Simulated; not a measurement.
All-electron atom: Bi4+ in [Xe] 4f14 5d10 6s1. Calculated with a radial shooting solver on a logarithmic mesh with Libxc functionals: Dirac Kohn-Sham, PBE, spin-unpolarised, spherical densities, finite nucleus; Fermi nuclear charge, rms radius 5.5211 fm.

Radial electron density D(r) = 4 pi r^2 rho(r):

r (bohr),D(r) (e/bohr)
0.0007057,8.111
0.0009488,12.52
0.001286,19.24
0.001729,28.66
0.002324,41.61
0.00315,58.86
0.004235,78.75
0.00574,99.72
0.007717,115.9
0.01046,122.6
0.01406,117.7
0.01891,109.2
0.02562,113.0
0.03445,136.0
0.04669,156.0
0.06277,143.8
0.08507,124.1
0.1144,139.9
0.1538,141.3
0.2084,95.19
0.2802,89.62
0.3797,96.85
0.5105,57.45
0.6919,30.50
0.9302,24.22
1.251,14.13
1.695,5.132
2.279,1.280
3.088,0.1725
4.152,0.009567
5.628,0.0001149

D(r) has 4 maxima, at r = 0.0105, 0.0486, 0.135, 0.345 bohr, and minima at 0.0210, 0.0864, 0.247 bohr, inside which lie 2.05, 11.02, 30.16 electrons.

Run time: the calculation behind this took 0.22 s (wall time) on one thread (processor not recorded).
